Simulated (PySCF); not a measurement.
## NMR parameters of Mo(SeMe2)(CO)5

Mo(SeMe2)(CO)5, C7H6MoO5Se, point group C1.

Bonds: Mo1-Se2, Mo1-C11, Mo1-C13, Mo1-C15, Mo1-C17, Mo1-C19, Se2-C3, Se2-C4, C11-O12, C13-O14, C15-O16, C17-O18, C19-O20. C3 carries H5, H6, H7; C4 carries H8, H9, H10.

GIAO calculations in PySCF 2.14 on the PBE0-D3(BJ)/def2-SVP structure: isolated species, scalar relativity only through the core potential, equivalent atoms averaged; basis pcSseg-1 (def2-TZVP on Mo).

(1) Give the isotropic shieldings (ppm) with PBE0, wB97X-D.

(2) And the chemical shifts, against references computed in the same way?

(3) Which part of the shielding of Se2 depends on the functional?

Results:

(1) 
```tsv
atoms	environment	PBE0	wB97X-D
Se2	selenium bonded to 2 C, Mo	1710	1718
O12	oxygen bonded to C	-93.4	-96.2
O14/O16/O18/O20	oxygen bonded to C	-86.1	-88.6
C11	carbon bonded to Mo, O	-39.9	-42.8
C13/C15/C17/C19	carbon bonded to Mo, O	-34.6	-36.8
C3/C4	carbon bonded to Se, 3 H	159.0	160.2
H5/H6/H7/H8/H9/H10	hydrogen on a carbon bonded to Se	29.26	29.43
HOMO–LUMO gap (eV)	–	4.68	7.88
```

(2) 
```
             atoms  nucleus, reference   PBE0  wB97X-D
               Se2         77Se, Me2Se     59       45
               O12            17O, H2O  428.0    429.4
   O14/O16/O18/O20            17O, H2O  420.6    421.8
               C11            13C, TMS  224.3    227.3
   C13/C15/C17/C19            13C, TMS  219.0    221.3
             C3/C4            13C, TMS   25.5     24.3
H5/H6/H7/H8/H9/H10             1H, TMS   2.01     1.95
```

(3) Diamagnetic: PBE0 2999, wB97X-D 3000 ppm; paramagnetic: PBE0 -1289, wB97X-D -1282 ppm. The diamagnetic part, set mainly by inner electrons, hardly moves; the paramagnetic part goes with low-lying magnetically allowed excitations and carries the spread.

Mo is described by an effective core potential, so it has no shielding of its own here; spin–orbit effects on the atoms bonded to it, which can be large, are absent, and the values of these neighbours are rough. Relativistic effects, spin–orbit coupling among them, are left out; they matter for Se and for the light atoms bonded to it. Unscaled 17O shifts of doubly bonded oxygen tend to come out too high, by tens of ppm or more. Experimental scales use liquid or dissolved standards, which lie at an offset from isolated H2O (liquid H2O: subtract about 36 ppm).

Wall time of the runs with 20 atoms in the input: wB97X-D/pcSseg-1 Mo:def2-TZVP NMR shielding, 62 s; PBE0/pcSseg-1 Mo:def2-TZVP NMR shielding, 63 s. They ran on 2 threads of AMD EPYC 9B45. Each time covers all that its run computed. The hosts were shared, so the times are rough.
